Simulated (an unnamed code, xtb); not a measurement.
One start relaxed at several levels (xtb for GFN2-xTB, else the unnamed code in def2-TZVP; the unnamed code runs unrestricted): [GeF4]+, start shape: trigonal monopyramidal.

```xyz
5

Ge    -0.1054    -0.2234    -0.2352
F      0.4217     0.8938     0.9408
F     -0.1954     1.0313    -1.3869
F     -1.4630    -0.5963     0.7276
F      1.3422    -1.1053    -0.0462
```
Charge +1, spin multiplicity 2.

Bonds are judged by distance (1.2 times the sum of covalent radii, 1.32 for bridging hydrogen, 1.5 where pieces are held stiffly; atoms across a flat four-ring of two O, N, S or halogen bridges, and doubly bridged s-block atoms, are not joined).

The multiplicity alone is fixed; the levels may sit in different spatial states.

```
level       first stationary point  lowering from it (kcal/mol)          final structure  point group  F–Ge bonds (Å)  lowest mode (cm⁻¹)  rough cost (core-s, shared machine)
----------  ----------------------  ---------------------------  -----------------------  -----------  --------------  ------------------  -----------------------------------
GFN2-xTB                   minimum                          0.0  same bonds, tetrahedral           Td           1.708                  57                                    -
PBE-D3(BJ)                 minimum                          0.0  same bonds, tetrahedral          D2d           1.732                 109                                  200
```

GFN2-xTB: This xTB method has no spin polarisation; the multiplicity only sets the occupations.
PBE-D3(BJ): At the end point <S²> = 0.75.
